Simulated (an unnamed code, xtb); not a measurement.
Two isomers of C5H4ClFO2

Structure X is `O=C1OC=C[C@@H]1[C@@H](F)Cl`, a singlet and structure Y is `O=C1OCC(F)=C1CCl`, a singlet. Both are isolated molecules in the gas phase, relaxed with PBE-D3(BJ)/def2-SVP; the shapes shown needn't be the lowest conformers.

X (Å):

```yaml
atoms:
  - { symbol: C, position_ang: [-0.3070, -1.3395, 0.0395] }
  - { symbol: C, position_ang: [1.5151, -1.9904, 1.1812] }
  - { symbol: C, position_ang: [1.9791, -1.9719, -0.0810] }
  - { symbol: C, position_ang: [0.8377, -1.5688, -0.9683] }
  - { symbol: C, position_ang: [1.0460, -0.3089, -1.8115] }
  - { symbol: Cl, position_ang: [2.3063, -0.5946, -3.0696] }
  - { symbol: F, position_ang: [1.4269, 0.7275, -1.0115] }
  - { symbol: O, position_ang: [-1.4308, -0.9626, -0.1599] }
  - { symbol: O, position_ang: [0.1787, -1.6370, 1.3048] }
  - { symbol: H, position_ang: [2.0070, -2.2367, 2.1299] }
  - { symbol: H, position_ang: [2.9963, -2.2058, -0.4123] }
  - { symbol: H, position_ang: [0.5241, -2.3783, -1.6644] }
  - { symbol: H, position_ang: [0.1133, -0.0306, -2.3446] }
```

Y (Å):

```xyz
13

C     0.1170   -0.8319   -2.7137
C     1.6685   -0.9403   -1.0129
C     0.2830   -1.0884   -0.4619
C    -0.6390   -1.0352   -1.4466
C    -2.1211   -1.0697   -1.3881
Cl   -2.8055    0.5973   -1.1577
F     0.0919   -1.2510    0.8396
O    -0.2997   -0.7367   -3.8416
O     1.4750   -0.7864   -2.4133
H     2.3028   -1.8317   -0.8066
H     2.1868   -0.0484   -0.5937
H    -2.4877   -1.6875   -0.5479
H    -2.5273   -1.4487   -2.3446
```

Runs give these differences E(Y) − E(X): GFN2-xTB −7.8 kJ/mol; HF/STO-3G −27.3 kJ/mol (at GFN2-xTB geometries); r2SCAN-D4/def2-SVP −17.2 kJ/mol (at GFN2-xTB geometries).

Task: Estimate E(Y) − E(X) at the level CCSD(T)/def2-SVP + ΔMP2/def2-TZVPP.

Result: Not settled: CCSD(T)/def2-SVP + ΔMP2/def2-TZVPP gives E(Y) − E(X) = −9.0 kJ/mol, but this leans on the basis-set step: CCSD(T) alone gives −1.2 kJ/mol.

The same difference at several levels:

```csv
level,geometry,E(Y) − E(X) (kJ/mol),departure from the last row (kJ/mol),"job, with rough time for the two"
GFN2-xTB,GFN2-xTB,−7.8,+1.2,optimisation
HF/STO-3G,GFN2-xTB,−27.3,−18.2,"single point, 0.4 s"
r2SCAN-D4/def2-SVP,GFN2-xTB,−17.2,−8.2,"single point, 3.6 s"
PBE-D3(BJ)/def2-SVP,PBE-D3(BJ)/def2-SVP,−16.8,−7.8,"optimisation, 23 s"
HF/def2-SVP,PBE-D3(BJ)/def2-SVP,−15.8,−6.8,part of the CCSD(T) run
MP2/def2-SVP,PBE-D3(BJ)/def2-SVP,−2.6,+6.4,part of the CCSD(T) run
CCSD(T)/def2-SVP,PBE-D3(BJ)/def2-SVP,−1.2,+7.8,single point
CCSD(T)/def2-SVP + ΔMP2/def2-TZVPP,PBE-D3(BJ)/def2-SVP,−9.0,,"single point, 97 s"
```

As drawn, both hold the same kinds of bond in the same numbers.

CCSD(T)/def2-SVP finds them nearly level. The largest departure from CCSD(T)/def2-SVP + ΔMP2/def2-TZVPP is that of HF/STO-3G, 18.2 kJ/mol. The last row adds to CCSD(T) the change of the MP2 difference between the two basis sets, here −7.8 kJ/mol.

With thermal terms from frequencies at re-optimised GFN2-xTB minima (ideal gas, soft modes damped towards free rotors, one conformer each, 298.15 K, 1 atm): the zero-point term adds +0.5 kJ/mol; ΔH is −7.8 and ΔG −9.2 kJ/mol.

The correlated steps freeze 13 core orbitals. Mirror images aren't counted in ΔG. Codes used: unnamed code, xtb 6.7.1; the last row on 4 threads of Arm Neoverse V2 on a shared host.

Wall-clock times with 13 atoms in the input: unnamed code (10 runs), 0.2 to 39 s each. They ran on 4 threads of Arm Neoverse V2. The times give a sense of scale. The machines were shared with other jobs. The unnamed code was a development build.
